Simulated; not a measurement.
Cf III, configuration [Rn] 5f10 (the NIST ground configuration). Method: scalar-relativistic Kohn-Sham, PBEsol, spin-polarised, spherical densities, point nucleus; open shells are filled with parallel spins first (spin-orbit coupling, left out, can overturn this in heavy ions); computed with a radial shooting solver on a logarithmic mesh with Libxc functionals.

Normalised radial functions P(r) = r R(r), r in bohr:

r          6s down    6p up  6p down
0.0005908   0.0610   0.0012   0.0012
0.0007943   0.0731   0.0020   0.0019
0.001068    0.0867   0.0031   0.0031
0.001424    0.1011   0.0049   0.0048
0.001915    0.1163   0.0078   0.0076
0.002575    0.1303   0.0123   0.0120
0.003461    0.1406   0.0192   0.0189
0.004617    0.1432   0.0295   0.0289
0.006207    0.1331   0.0449   0.0441
0.008345    0.1037   0.0668   0.0656
0.01113     0.0513   0.0948   0.0931
0.01496    -0.0274   0.1285   0.1262
0.02012    -0.1198   0.1599   0.1570
0.02683    -0.1937   0.1731   0.1700
0.03608    -0.2045   0.1455   0.1429
0.04851    -0.1029   0.0545   0.0536
0.06521     0.1002  -0.0912  -0.0896
0.08698     0.2759  -0.2170  -0.2131
0.1169      0.2356  -0.2056  -0.2019
0.1572     -0.0905   0.0143   0.0141
0.2097     -0.3926   0.2791   0.2741
0.2819     -0.2360   0.2759   0.2709
0.3791      0.3344  -0.1125  -0.1107
0.5056      0.5773  -0.4665  -0.4580
0.6797      0.0320  -0.2942  -0.2880
0.9139     -0.7796   0.3415   0.3359
1.229      -1.0566   0.8505   0.8386
1.639      -0.7609   0.8821   0.8794
2.203      -0.3317   0.5750   0.5844
2.962      -0.0854   0.2431   0.2542
3.951      -0.0125   0.0662   0.0719
5.312      -0.0008   0.0094   0.0108

6s down: eigenvalue -69.591 eV, 5 radial nodes at r = 0.0136, 0.0570, 0.147, 0.321, 0.687 bohr, <r> = 1.31 bohr, 90 % of the charge inside 1.86 bohr. 6p up: eigenvalue -39.164 eV, 4 radial nodes at r = 0.0547, 0.155, 0.353, 0.788 bohr, <r> = 1.64 bohr, 90 % of the charge inside 2.37 bohr. 6p down: eigenvalue -37.676 eV, 4 radial nodes at r = 0.0547, 0.155, 0.353, 0.788 bohr, <r> = 1.66 bohr, 90 % of the charge inside 2.40 bohr.

Time and hardware: the run behind this took 0.51 s on one thread of Arm Neoverse N1. The host was shared with other jobs, which can slow a run.
